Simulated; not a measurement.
Te IV, configuration [Kr] 4d10 5s2 5p0.5 4f0.5 (fractional occupations, a model configuration). Calculated with a radial shooting solver on a logarithmic mesh with Libxc functionals: scalar-relativistic Kohn-Sham, r2SCAN, spin-polarised, spherical densities, finite nucleus; open shells are filled with parallel spins first (spin-orbit coupling, left out, can overturn this in heavy ions); meta-GGA in the generalised Kohn-Sham scheme; Fermi nuclear charge, rms radius 4.7423 fm.

Local quantities along the radius. ELF = 1/(1 + alpha^2) is the electron localisation function; alpha = (tau - tau_W)/tau_unif compares the Pauli kinetic energy density with that of the uniform gas (summed over spins). tau is taken from the large components.

r (bohr)    ELF    alpha
0.00151   0.999  0.02357
0.00203   0.999  0.02457
0.00273   0.999  0.02659
0.0037    0.999  0.03023
0.004974  0.999  0.03630
0.006688  0.998  0.04686
0.008991  0.996  0.06630
0.01219   0.989   0.1069
0.01638   0.963   0.1965
0.02203   0.852   0.4160
0.02961   0.545   0.9136
0.03982   0.321    1.454
0.05396   0.441    1.125
0.07255   0.702   0.6522
0.09754   0.732   0.6050
0.1311    0.448    1.111
0.1777    0.355    1.348
0.2389    0.683   0.6817
0.3213    0.742   0.5891
0.4319    0.286    1.581
0.5854    0.381    1.274
0.787     0.766   0.5526
1.058     0.635   0.7583
1.423     0.312    1.486
1.928     0.308    1.498
2.592     0.267    1.659
3.485     0.025    6.284
4.686     0.005    14.78
6.35      0.001    31.21
8.538     0.000    126.9

On this mesh the ELF has minima near r = 0.040, 0.15, 0.50, 1.7 bohr, which separate the shells, and maxima near 0.0011 (1.00), 0.084 (0.75), 0.28 (0.76), 0.79 (0.77), 2.2 (0.36).

Cost: the calculation behind this took 0.26 s on one thread (processor not recorded).
